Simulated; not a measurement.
Several starts with the same atoms were relaxed. PbCl4. Multiplicity 1 throughout.

Method: B3LYP (VWN5)-D3(BJ)/def2-TZVP with def2 ECPs, restricted.

```
                                          start                                                                                                          first stationary point          final structure  point group  ΔE (kcal/mol)
-  --------------------------------------------  ------------------------------------------------------------------------------------------------------------------------------  -----------------------  -----------  -------------
A  square pyramidal with the centre at the apex  first-order saddle (D4h; square planar; against the end: Cl–Pb 2.45 against 2.41 Å; sorted bond angles differing by up to 70°)  same bonds, tetrahedral           Td            0.0
B                                        seesaw                                                                                                                         minimum  same bonds, tetrahedral           Td            0.0
C                        trigonal monopyramidal                                                                                                                         minimum  same bonds, tetrahedral           Td            0.0
D                                   tetrahedral                                                                                                                         minimum  same bonds, tetrahedral           Td            0.0
E                                 square planar  first-order saddle (D4h; square planar; against the end: Cl–Pb 2.45 against 2.41 Å; sorted bond angles differing by up to 70°)  same bonds, tetrahedral           Td            0.0
```

A symmetric start tends to keep its symmetry and may stop on a saddle point; such points were followed down their imaginary modes. ΔE is the electronic energy of the final structure above the lowest one found. Bonds are judged by distance (1.2 times the sum of covalent radii, 1.32 for bridging hydrogen, 1.5 where pieces are held stiffly; atoms across a flat four-ring of two O, N, S or halogen bridges, and doubly bridged s-block atoms, are not joined). These are local relaxations, not a global search.
Spin–orbit coupling is left out, which matters for heavy atoms.
